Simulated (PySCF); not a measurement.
C₅H₉F₃P₂.
Cartesian coordinates in Å at the PBE0-D3(BJ)/def2-SVP level; atoms count from 1:
```xyz
19
C5H9F3P2 angstrom
F      1.3508    2.9329   -0.7688
C      0.2826    2.2294   -0.3743
F     -0.7828    2.6961   -1.0303
F      0.0952    2.5013    0.9259
P      0.5413    0.3929   -0.7369
C      1.9313    0.1225    0.4513
P      2.4215   -1.6560    0.7148
C     -0.8906   -0.2212    0.2084
C     -1.5078   -1.5386   -0.1901
C     -2.2215   -0.2689   -0.5004
H      2.8157    0.6503    0.0591
H      1.7089    0.5623    1.4376
H      1.1259   -2.1539    1.0532
H      2.3104   -2.0774   -0.6482
H     -0.9127    0.0364    1.2736
H     -1.8883   -2.1724    0.6151
H     -1.0492   -2.0879   -1.0174
H     -3.1036   -0.0023    0.0867
H     -2.2581    0.0643   -1.5415
```

The closed-shell ground state was solved at several levels (PySCF, density fitting, gas phase, non-relativistic).

```tsv
level	basis functions	total energy (Eh)	HOMO (eV)	LUMO (eV)	gap (eV)	dipole (D)
B3LYP/def2-SVPD	289	-1177.6354	-7.23	-0.26	6.97	2.20
PBE0/pcSseg-1	229	-1177.3049	-7.45	0.09	7.54	2.12
```

Q: Estimate the row for mPW1PW91/pcSseg-1, a basis of 229 functions; the other rows only guide the guess.

A: Total energy -1177.9943 Eh, HOMO -7.49 eV, LUMO 0.09 eV, gap 7.58 eV, dipole 2.15 D.

Q: Over all these levels, which gives the widest orbital gap and which the narrowest?

A: mPW1PW91/pcSseg-1 (global hybrid, 25 % exact exchange) has the widest, 7.58 eV, and B3LYP/def2-SVPD (global hybrid, 20 % exact exchange) the narrowest, 6.97 eV. Functional and basis both differ between the two, so the spread mixes both effects.

Q: How far do the dipole and the HOMO energy spread over the levels?

A: The dipole runs from 2.12 to 2.20 D (mean 2.16 D) and the HOMO from -7.49 to -7.23 eV.

One conformer stands for the species.

Wall times with 19 atoms in the input: mPW1PW91/pcSseg-1 NMR shielding, 33 s; PBE0/pcSseg-1 NMR shielding, 36 s; TDDFT B3LYP/def2-SVPD, 3.7 min. They ran on one thread of Intel Xeon 6975P-C. Each time covers all that its run computed. The hosts were shared with other jobs.
